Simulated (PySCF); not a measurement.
**From a computed spectrum to the compound**

A species of 5 atoms with charge 1 has these harmonic modes (PBE0, small Gaussian bases with core potentials, PySCF 2.14.0):

```
cm⁻¹  km/mol  symmetry
  45     8.2        a1
 124     8.9        b1
 127     0.0        a2
 140     3.3        b2
 202     1.9        a1
 416   121.8        b2
 417    35.1        a1
2273   334.1        b2
2279    88.5        a1
```

(1) Which species is it, and in which structure?

## Answers

(1) [Ho(CN)2]+ (singlet in the valence; each metal's 4f electrons, 10 of them, lie in its core potential, out of spins and levels):
```xyz
5

Ho    0.0000    0.0000   -0.3831
C     1.8384    0.0000    0.8895
N     2.8378    0.0000    1.4938
C    -1.8384    0.0000    0.8895
N    -2.8378    0.0000    1.4938
```
Ideal gas at 298.15 K and 1 bar: S = 374.7 J/(mol K), Cp = 85.4 J/(mol K), H − H(0 K) = 20.5 kJ/mol (rigid rotor, harmonic modes, spin degeneracy alone, that of the 4f electrons in the core included; the modes under 60 cm⁻¹ make these uncertain). An lcecp potential fixes the number of 4f electrons, so in runs with it no electron can move into or out of that shell.
 The answer isn't unique; the calculation gave this one.

Timing: the PySCF run behind this (5 atoms in its input) took 30 s on 2 threads of Arm Neoverse V1. The host was shared, so the time is rough.
